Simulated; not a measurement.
# Nudged elastic band run: BFH₄O₂

Input:

```yaml
crystal:
  periodic: [false, false, false]
  atoms:
    - { symbol: B, position_ang: [0.032764, -0.132799, 0.005071] }
    - { symbol: F, position_ang: [0.018447, -0.6696, 1.267737] }
    - { symbol: H, position_ang: [1.0841, 0.046928, -0.548811] }
    - { symbol: O, position_ang: [-1.104217, -0.279284, -0.753969] }
    - { symbol: H, position_ang: [-1.807757, -0.68613, -0.232788] }
    - { symbol: O, position_ang: [-0.203443, 1.788278, 0.645838] }
    - { symbol: H, position_ang: [-1.073944, 1.977383, 0.267903] }
    - { symbol: H, position_ang: [-0.369149, 1.649625, 1.589319] }
basis:
  gaussian: { orbitals: cc-pVDZ }
hamiltonian:
  xc: pbe0
  dispersion: d4
neb:
  order_check: false
  images: 5
  f_tol: 0.03
  max_iterations: 60
  final_atoms:
    - { symbol: B, position_ang: [-0.58582447, 0.07924645, -0.22226131] }
    - { symbol: F, position_ang: [1.24253536, 1.00252405, 2.49372265] }
    - { symbol: H, position_ang: [0.27566118, -0.74539626, -0.06201788] }
    - { symbol: O, position_ang: [-1.54991265, 0.01932669, -1.17590453] }
    - { symbol: H, position_ang: [-1.47736731, -0.76902484, -1.72375538] }
    - { symbol: O, position_ang: [-0.58540024, 1.15923629, 0.62072338] }
    - { symbol: H, position_ang: [-1.30490354, 1.77694782, 0.43718229] }
    - { symbol: H, position_ang: [0.56201268, 1.17154081, 1.87261077] }
  initial_path:
    images:
      - { positions_ang: [[0.032764, -0.132799, 0.005071], [0.018447, -0.6696, 1.267737], [1.0841, 0.046928, -0.548811], [-1.104217, -0.279284, -0.753969], [-1.807757, -0.68613, -0.232788], [-0.203443, 1.788278, 0.645838], [-1.073944, 1.977383, 0.267903], [-0.369149, 1.649625, 1.589319]] }
      - { positions_ang: [[0.02115953, -0.09060011, 0.005803], [0.00798349, -0.44310604, 1.40420934], [1.06682475, 0.02446386, -0.55950337], [-1.14230531, -0.1871503, -0.7378955], [-1.78403022, -0.73851556, -0.31936523], [-0.20430729, 1.728596, 0.60709633], [-1.09617614, 1.95832764, 0.28077063], [-0.29234781, 1.4423855, 1.55918481]] }
      - { positions_ang: [[0.00955506, -0.04840121, 0.006535], [-0.00248001, -0.21661207, 1.54068167], [1.04954949, 0.00199973, -0.57019574], [-1.18039362, -0.0950166, -0.72182201], [-1.76030345, -0.79090113, -0.40594246], [-0.20517158, 1.66891399, 0.56835465], [-1.11840827, 1.93927229, 0.29363826], [-0.21554662, 1.23514601, 1.52905062]] }
      - { positions_ang: [[-0.00204941, -0.00620232, 0.007267], [-0.01294352, 0.00988189, 1.67715401], [1.03227424, -0.02046441, -0.58088811], [-1.21848193, -0.00288289, -0.70574851], [-1.73657667, -0.84328669, -0.49251969], [-0.20603587, 1.60923199, 0.52961298], [-1.14064041, 1.92021693, 0.30650589], [-0.13874542, 1.02790651, 1.49891643]] }
      - { positions_ang: [[-0.1966411, 0.0222806, -0.06924244], [0.40554944, 0.34076261, 1.94934356], [0.78006989, -0.26210836, -0.40793136], [-1.32895884, 0.0045203, -0.86246719], [-1.65017355, -0.81853274, -0.90293158], [-0.33249066, 1.45923342, 0.55998311], [-1.19539479, 1.87246056, 0.35006469], [0.09484061, 1.07578461, 1.62348121]] }
      - { positions_ang: [[-0.39123278, 0.05076353, -0.14575187], [0.8240424, 0.67164333, 2.2215331], [0.52786553, -0.50375231, -0.23497462], [-1.43943575, 0.01192349, -1.01918586], [-1.56377043, -0.79377879, -1.31334348], [-0.45894545, 1.30923485, 0.59035325], [-1.25014917, 1.82470419, 0.39362349], [0.32842665, 1.12366271, 1.74804599]] }
      - { positions_ang: [[-0.58582447, 0.07924645, -0.22226131], [1.24253536, 1.00252405, 2.49372265], [0.27566118, -0.74539626, -0.06201788], [-1.54991265, 0.01932669, -1.17590453], [-1.47736731, -0.76902484, -1.72375538], [-0.58540024, 1.15923629, 0.62072338], [-1.30490354, 1.77694782, 0.43718229], [0.56201268, 1.17154081, 1.87261077]] }
```

Command:

```bash
$ dft run input.yaml --threads 1 --pin off --max-ram 2048MiB --backend cpu --events-out ev --progress --plain --runs-dir out
```

Output, in part (warnings, iteration lines, the closing report on the highest movable image, with atoms numbered from 0):

```
NEB end point (image 0): max|allowed force component| = 2.824e-2 eV/Å (the criterion of neb.relax_end_points is 1.000e-2)
NEB end point (image 6): max|allowed force component| = 2.318e-2 eV/Å (the criterion of neb.relax_end_points is 1.000e-2)
NEB iter   1: max|band force component| = 9.624e0 eV/Å  barrier→ = 3.5904 eV  barrier← = 3.5318 eV  Δτ_max = 0.1963 Å  (172 SCF iters)
NEB iter   2: max|band force component| = 3.477e0 eV/Å  barrier→ = 1.5697 eV  barrier← = 1.5111 eV  Δτ_max = 0.1974 Å  (152 SCF iters)
NEB iter   3: max|band force component| = 1.634e0 eV/Å  barrier→ = 1.2663 eV  barrier← = 1.2077 eV  Δτ_max = 0.1954 Å  (151 SCF iters)
NEB iter   4: max|band force component| = 2.562e0 eV/Å  barrier→ = 1.2000 eV  barrier← = 1.1414 eV  Δτ_max = 0.0990 Å  (153 SCF iters)
NEB iter   5: max|band force component| = 2.253e0 eV/Å  barrier→ = 0.8603 eV  barrier← = 0.8017 eV  Δτ_max = 0.1011 Å  (143 SCF iters)
NEB iter   6: max|band force component| = 1.121e0 eV/Å  barrier→ = 0.5150 eV  barrier← = 0.4564 eV  Δτ_max = 0.1350 Å  (141 SCF iters)
NEB iter   7: max|band force component| = 1.199e0 eV/Å  barrier→ = 0.3862 eV  barrier← = 0.3276 eV  Δτ_max = 0.0533 Å  (145 SCF iters)
NEB iter   8: max|band force component| = 1.028e0 eV/Å  barrier→ = 0.4084 eV  barrier← = 0.3498 eV  CI = image 2  Δτ_max = 0.0681 Å  (147 SCF iters)
NEB iter   9: max|band force component| = 1.010e0 eV/Å  barrier→ = 0.5243 eV  barrier← = 0.4657 eV  CI = image 2  Δτ_max = 0.1387 Å  (147 SCF iters)
NEB iter  10: max|band force component| = 7.609e-1 eV/Å  barrier→ = 0.7644 eV  barrier← = 0.7058 eV  CI = image 2  Δτ_max = 0.1305 Å  (144 SCF iters)
NEB iter  11: max|band force component| = 5.235e-1 eV/Å  barrier→ = 0.7735 eV  barrier← = 0.7149 eV  CI = image 2  Δτ_max = 0.0686 Å  (145 SCF iters)
NEB iter  12: max|band force component| = 6.413e-1 eV/Å  barrier→ = 0.7695 eV  barrier← = 0.7109 eV  CI = image 2  Δτ_max = 0.0332 Å  (148 SCF iters)
NEB iter  13: max|band force component| = 2.044e-1 eV/Å  barrier→ = 0.7548 eV  barrier← = 0.6962 eV  CI = image 2  Δτ_max = 0.0678 Å  (131 SCF iters)
NEB iter  14: max|band force component| = 2.019e-1 eV/Å  barrier→ = 0.7515 eV  barrier← = 0.6929 eV  CI = image 2  Δτ_max = 0.0674 Å  (123 SCF iters)
NEB iter  15: max|band force component| = 1.799e-1 eV/Å  barrier→ = 0.7506 eV  barrier← = 0.6920 eV  CI = image 2  Δτ_max = 0.0673 Å  (120 SCF iters)
NEB iter  16: max|band force component| = 1.810e-1 eV/Å  barrier→ = 0.7502 eV  barrier← = 0.6916 eV  CI = image 2  Δτ_max = 0.1319 Å  (127 SCF iters)
NEB iter  17: max|band force component| = 2.429e-1 eV/Å  barrier→ = 0.7502 eV  barrier← = 0.6916 eV  CI = image 2  Δτ_max = 0.0672 Å  (106 SCF iters)
NEB iter  18: max|band force component| = 1.189e-1 eV/Å  barrier→ = 0.7502 eV  barrier← = 0.6916 eV  CI = image 2  Δτ_max = 0.0673 Å  (100 SCF iters)
NEB iter  19: max|band force component| = 6.321e-2 eV/Å  barrier→ = 0.7502 eV  barrier← = 0.6916 eV  CI = image 2  Δτ_max = 0.0675 Å  (100 SCF iters)
NEB iter  20: max|band force component| = 3.837e-2 eV/Å  barrier→ = 0.7502 eV  barrier← = 0.6916 eV  CI = image 2  Δτ_max = 0.0671 Å  (97 SCF iters)
NEB iter  21: max|band force component| = 7.492e-2 eV/Å  barrier→ = 0.7502 eV  barrier← = 0.6916 eV  CI = image 2  Δτ_max = 0.0339 Å  (96 SCF iters)
NEB iter  22: max|band force component| = 7.933e-2 eV/Å  barrier→ = 0.7502 eV  barrier← = 0.6916 eV  CI = image 2  Δτ_max = 0.0169 Å  (96 SCF iters)
NEB iter  23: max|band force component| = 4.617e-2 eV/Å  barrier→ = 0.7502 eV  barrier← = 0.6916 eV  CI = image 2  Δτ_max = 0.0170 Å  (92 SCF iters)
NEB iter  24: max|band force component| = 2.908e-2 eV/Å  barrier→ = 0.7502 eV  barrier← = 0.6916 eV  CI = image 2  Δτ_max = 0.0000 Å  (215 SCF iters)
Total energy: -7546.99666412 eV, -277.3470118685 hartree
Atom 0 at    -0.168214     0.239288     0.012238 Å, force     0.000012    -0.000003     0.000062 eV/Å
Atom 1 at     0.051506    -0.077148     1.673173 Å, force     0.000020     0.000047    -0.000053 eV/Å
Atom 2 at     0.845008    -0.142398    -0.512490 Å, force     0.000012    -0.000018    -0.000026 eV/Å
Atom 3 at    -1.433077    -0.137264    -0.375969 Å, force    -0.000009    -0.000012     0.000044 eV/Å
Atom 4 at    -1.433915    -0.970294    -0.856210 Å, force     0.000013    -0.000024    -0.000058 eV/Å
Atom 5 at    -0.163600     1.692293     0.451576 Å, force    -0.000186    -0.000115     0.000080 eV/Å
Atom 6 at    -1.069031     2.028163     0.365821 Å, force     0.000099     0.000132    -0.000057 eV/Å
Atom 7 at    -0.051875     1.061762     1.482160 Å, force     0.000039    -0.000007     0.000008 eV/Å
Dipole moment:    -0.269570     0.146105    -0.166177 e Å
```

The run converged. A structure lower than the first end lies on the path between it and the top, so the climb from that side starts below the end, which may itself be a saddle point or a shallow side well. A vibrational analysis at the climbing image gives one clearly imaginary mode, 911i cm⁻¹: a first-order saddle point. The orbitals stay closed-shell, which can raise the energy where a bond breaks towards radicals; this wasn't checked here.

Final band (atoms are numbered from 1 in the order of the input):

```csv
image,path coordinate (Å),energy (kJ/mol),B1–F2 (Å),O6–H8 (Å),B1–O6 (Å)
0,0.00,0.0,1.37,0.97,2.04
1,1.51,-0.6,1.35,0.97,2.22
2,3.02,72.4,1.71,1.21,1.52
3,3.83,11.0,2.55,1.75,1.38
4,4.64,6.9,3.00,1.74,1.38
5,5.46,6.1,3.27,1.71,1.37
6,6.27,5.7,3.40,1.70,1.37
```

The run took 5.7 min on 1 thread of Intel(R) Xeon(R) Platinum 8175M CPU @ 2.50GHz (Skylake/Cascade Lake) (shared host), peak memory 0.16 GiB.
